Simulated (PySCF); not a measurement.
# Calculated NMR data

[PySCF 2.14: shieldings: GIAO PBE0/pcSseg-1; geometry: PBE0-D3(BJ)/def2-SVP; rapidly exchanging positions averaged; in vacuum; non-relativistic Hamiltonian; one computed conformer]

Chemical shifts δ = σref − σ; ¹H (31.27 ppm) and ¹³C (184.41 ppm) vs TMS, all at this level. Where no couplings were computed, multiplicities follow the n + 1 count of equivalent neighbours, and m marks all less simple cases (inequivalent or close neighbours, rings, F or P nearby). Shifts are as computed. Against solution values, carbons near 30 ppm lie about +2 ppm off and those near 130 ppm about +5 ppm. Of 1211 compounds with measured shifts, 218 miss one by over three times the rms of a fit or turn the order of signals round; such compounds aren't used in these exercises.

Compound 1 (C6H14OSi). ¹H NMR (500 MHz, computed): δ 4.37 (m, 1H), 4.16 (m, 1H), 3.53 (m, 1H), 3.26 (sept, 1H), 1.56 (m, 2H), 1.48 (m, 2H), 1.10 (d, 6H). ¹³C{¹H} NMR (computed): δ 76.3 (CH), 75.1 (CH), 25.4 (CH3), 24.0 (CH2). Structure: SMILES CC(C)OC1C[SiH2]C1.

Compound 2 (C6H14OSi). ¹H NMR (500 MHz, computed): δ 4.88 (s, 3H), 4.28 (br s, 1H), 4.04 (br s, 1H), 1.09 (s, 9H). ¹³C{¹H} NMR (computed): δ 178.0 (C), 87.3 (CH2), 37.7 (C), 29.4 (CH3). Structure: `InChI=1S/C6H14OSi/c1-5(7-8)6(2,3)4/h1H2,2-4,8H3`.

Timing: of two timed runs behind this (PBE0/pcSseg-1 NMR shielding; inputs of 22 atoms), the shorter took 70 s of wall time and the longer 89 s, on one thread of Arm Neoverse N1. The hosts were shared with other jobs, which can slow a run.
